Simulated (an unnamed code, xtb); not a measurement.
# Relative energy of two structures of C2H5BBe

Structure a: a singlet given by its coordinates. Structure b: a singlet given by its coordinates. Both are isolated molecules in the gas phase, relaxed with B3LYP-D3(BJ)/def2-SVP.

a (Å):

```xyz
9

C    -0.6609    0.4702    1.3784
C     0.5923    0.6386    1.7925
B    -2.0619    0.3148    1.1583
Be   -1.4866    0.9041    2.8491
H    -1.5237    1.3084    4.1147
H    -2.7855    0.4349    2.1795
H    -2.6873    0.1188    0.1552
H     1.0766    1.6255    1.8260
H     1.2257   -0.2090    2.0946
```

Close contacts (Å): C1–C2 1.33, C1–B3 1.43, C1–Be4 1.74, B3–Be4 1.88, C2–H8 1.10, C2–H9 1.10, B3–H6 1.26, B3–H7 1.20, Be4–H5 1.33, Be4–H6 1.53.

b (Å):

```yaml
atoms:
  - { symbol: C, position_ang: [-1.3760, 0.5976, 1.3017] }
  - { symbol: C, position_ang: [-0.0389, -0.0037, 1.0032] }
  - { symbol: B, position_ang: [-2.4071, 1.4604, 1.3605] }
  - { symbol: Be, position_ang: [-2.3409, -0.4903, 2.1726] }
  - { symbol: H, position_ang: [-2.9235, -1.4774, 2.8409] }
  - { symbol: H, position_ang: [-3.4122, 2.0671, 1.5187] }
  - { symbol: H, position_ang: [0.1245, -0.0604, -0.0857] }
  - { symbol: H, position_ang: [0.0986, -1.0265, 1.3979] }
  - { symbol: H, position_ang: [0.7665, 0.6127, 1.4356] }
```

Close contacts (Å): C1–C2 1.50, C1–B3 1.35, C1–Be4 1.70, B3–Be4 2.11, C2–H7 1.10, C2–H8 1.10, C2–H9 1.10, B3–H6 1.18, Be4–H5 1.33.

**Question.** Estimate E(b) − E(a) at the level CCSD(T)/def2-TZVP.

**Answer.** Calculated at CCSD(T)/def2-TZVP: E(b) − E(a) = +1.42 kcal/mol, so structure a lies lower.

The same difference at several levels:

```tsv
level	geometry	E(b) − E(a) (kcal/mol)	departure from the last row (kcal/mol)	job, with rough time for the two
GFN2-xTB	GFN2-xTB	+2.07	+0.65	optimisation
HF/STO-3G	GFN2-xTB	−20.98	−22.40	single point, 0.24 s
r2SCAN-D4/def2-SVP	GFN2-xTB	+3.96	+2.53	single point, 3.3 s
B3LYP-D3(BJ)/def2-SVP	B3LYP-D3(BJ)/def2-SVP	+2.55	+1.13	optimisation, 56 s
HF/def2-TZVP	B3LYP-D3(BJ)/def2-SVP	−3.12	−4.54	part of the CCSD(T) run
MP2/def2-TZVP	B3LYP-D3(BJ)/def2-SVP	−0.43	−1.85	part of the CCSD(T) run
CCSD(T)/def2-TZVP	B3LYP-D3(BJ)/def2-SVP	+1.42		single point, 49 s
```

HF/STO-3G, HF/def2-TZVP put the two in the other order. MP2/def2-TZVP finds them nearly level. The largest departure from CCSD(T)/def2-TZVP is that of HF/STO-3G, 22.40 kcal/mol.

With harmonic frequencies from B3LYP-D3(BJ)/def2-SVP (ideal gas, rigid rotor, one conformer each, 298.15 K, 1 atm): on the last row, ΔE + ΔZPE = +2.34, ΔH = +2.58, ΔG = +2.10 kcal/mol.

The correlated steps freeze 3 core orbitals; the last core shell of Be is correlated, in a basis made for valence electrons. Mirror images aren't counted in ΔG. Codes used: unnamed code, xtb 6.7.1; the last row on 1 thread of Arm Neoverse V2 on a shared host.

Wall times with 9 atoms in the input: unnamed code (10 runs), 0.12 to 80 s each. They ran on one thread of Arm Neoverse V2. The times give a sense of scale. The machines were shared, and the unnamed code was a development build.
